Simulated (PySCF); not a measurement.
Input for PySCF:
```python
from pyscf import gto, scf, solvent

mol = gto.M(
    atom='''
N     0.00623569    0.14507572    0.03280017
H    -0.83228303   -0.47085954   -0.12395684
H     0.78863321   -0.54467052   -0.10564435
''',
    basis='def2-svp',
    charge=-1,
    verbose=4,
)

mf = scf.RHF(mol)
mf = mf.PCM()
mf.with_solvent.method = 'C-PCM'
mf.with_solvent.eps = 8.93
mf.kernel()
mf.analyze()
```

What number of basis functions does HF/def2-SVP, C-PCM(dichloromethane) run with PySCF give?

24

What is the computed HOMO energy (HF/def2-SVP, C-PCM(dichloromethane))?

-6.47 eV

What is the computed nuclear repulsion energy (HF/def2-SVP, C-PCM(dichloromethane))?

7.3673 Eh

Give the total energy at the level HF/def2-SVP, C-PCM(dichloromethane).

-55.5600 Eh

Give the HOMO-LUMO gap at the level HF/def2-SVP, C-PCM(dichloromethane).

13.44 eV
